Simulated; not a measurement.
PBE against PBE0 for [PtO]+. Each level is taken at its own relaxed geometries (where no basis is named, def2-TZVP with def2 ECPs; DFT functionals carry a dispersion term only where D3 is named).

The structure compared is the lowest at PBE0 among those that both levels reach and that pass the checks made (modes over 15 cm⁻¹, clear bonding, no singlet with degenerate open orbitals and, where defined, T1 under 0.022 for singlets or 0.03 for open shells and <S²> within 0.1 of the pure value). Its geometry at PBE0:

```xyz
2

Pt     0.0009    -0.0219    -0.8623
O     -0.0009     0.0219     0.8623
```
Charge +1, spin multiplicity 4.

```
quantity                              PBE  r2SCAN  B3LYP (VWN5)   PBE0  PBE − PBE0
----------------------------------  -----  ------  ------------  -----  ----------
mean O–Pt bond of the quartet (Å)   1.737   1.724         1.743  1.725      +0.012
highest mode of the quartet (cm⁻¹)    829     855           804    832          -3
```

Open shells are unrestricted. Multiplicity 2 is left out (<S²> = 1.763 at PBE0). Multiplicity 6 is left out (unconverged or unlike at the two levels, or too high above the lowest end found). The multiplicity alone is fixed; the levels may sit in different spatial states. CCSD(T) was run as well and its T1 diagnostic is 0.051 or more at all its ends: a warning sign that the checks above can't see in DFT.

PBE0 is itself an approximate functional, so these are differences between two approximations. Differences are taken before rounding.
Like structures have the same bonds, angles within 12° and torsions within 30°; open shells and d-metal species must also agree within 0.045 Å and 12 % in the top mode, and such a diatomic may not be both longer by over 0.015 Å and stiffer by over 3 % at one level, to screen out the grossest mismatches of electronic state.
Spin–orbit coupling is left out, which matters for heavy atoms.
Bonds are judged by distance (1.2 times the sum of covalent radii, 1.32 for bridging hydrogen, 1.5 where pieces are held stiffly; atoms across a flat four-ring of two O, N, S or halogen bridges, and doubly bridged s-block atoms, are not joined).
